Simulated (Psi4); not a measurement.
Pair of molecules, SMILES [H][H] with SMILES CC(C)=O, pulled apart as rigid monomers along the line of their centres of mass from the B3LYP-D3(BJ)/def2-TZVP minimum (SMILES order as in the coordinates).
Starting geometry (charge 0, multiplicity 1):
| atom | x (Å) | y (Å) | z (Å) |
|---|---|---|---|
| H | -0.3482 | -0.2317 | -0.3703 |
| H | -0.2552 | -0.4321 | 0.3424 |
| C | 0.4779 | -0.2766 | 5.1418 |
| C | 0.2883 | 0.0225 | 3.6715 |
| C | 0.3503 | 1.4782 | 3.2671 |
| O | 0.0969 | -0.8574 | 2.8640 |
| H | 1.4693 | 0.0527 | 5.4638 |
| H | -0.2495 | 0.2783 | 5.7394 |
| H | 0.3699 | -1.3432 | 5.3235 |
| H | 0.2522 | 1.5743 | 2.1887 |
| H | -0.4518 | 2.0345 | 3.7593 |
| H | 1.2921 | 1.9242 | 3.5962 |

Method: SAPT0/jun-cc-pV(D+d)Z (Psi4).

```json
[
 {"H2···O6 (Å)": "2.33", "electrostatics (kcal/mol)": "-2.16", "exchange (kcal/mol)": "3.51", "induction (kcal/mol)": "[?]", "dispersion (kcal/mol)": "-0.95", "total": "-0.37"},
 {"H2···O6 (Å)": "2.58", "electrostatics (kcal/mol)": "-1.22", "exchange (kcal/mol)": "1.51", "induction (kcal/mol)": "-0.38", "dispersion (kcal/mol)": "-0.58", "total": "-0.67"},
 {"H2···O6 (Å)": "2.96", "electrostatics (kcal/mol)": "-0.59", "exchange (kcal/mol)": "0.42", "induction (kcal/mol)": "-0.15", "dispersion (kcal/mol)": "-0.30", "total": "-0.62"},
 {"H2···O6 (Å)": "3.59", "electrostatics (kcal/mol)": "-0.25", "exchange (kcal/mol)": "0.05", "induction (kcal/mol)": "-0.04", "dispersion (kcal/mol)": "[?]", "total": "-0.35"},
 {"H2···O6 (Å)": "4.60", "electrostatics (kcal/mol)": "-0.10", "exchange (kcal/mol)": "0.00", "induction (kcal/mol)": "-0.01", "dispersion (kcal/mol)": "-0.03", "total": "-0.13"}
]
```

Task: Fill in the missing entries.

Result: 
- 2.33, induction (kcal/mol): -0.77
- 3.59, dispersion (kcal/mol): -0.11
